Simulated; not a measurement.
All-electron atom: the protactinium ion Pa80+ in [Ne] 3s1.

Calculated with a radial shooting solver on a logarithmic mesh with Libxc functionals: Dirac Kohn-Sham, LDA (Slater exchange, Perdew-Wang correlation), spin-unpolarised, spherical densities, point nucleus.

Energy parts (hartree):
part                       energy
total                 -18151.0329
kinetic                23451.9597
electron-nucleus      -42587.7484
Hartree                 1160.6546
exchange-correlation    -175.8988

Orbitals (lengths in bohr, moments of r in powers of bohr):
orbital,occ.,eigenvalue (hartree),<1/r>,<r>
1s1/2,2,-4441.685,120.7,0.01386
2s1/2,2,-1052.555,30.84,0.05671
2p1/2,2,-1029.421,30.67,0.04592
2p3/2,4,-891.9871,22.84,0.05564
3s1/2,1,-433.3007,12.28,0.1379

The highest occupied level is 3s1/2 at -11790.7 eV. Summed over all electrons, <r^2> = 0.05052 bohr^2, which gives a Langevin (diamagnetic) susceptibility term of -0.04 x 10^-6 cm^3/mol. The density falls to 0.001 e/bohr^3 at r = 0.40 bohr.

The calculation behind this needed 0.06 s of wall time on one thread (processor not recorded).
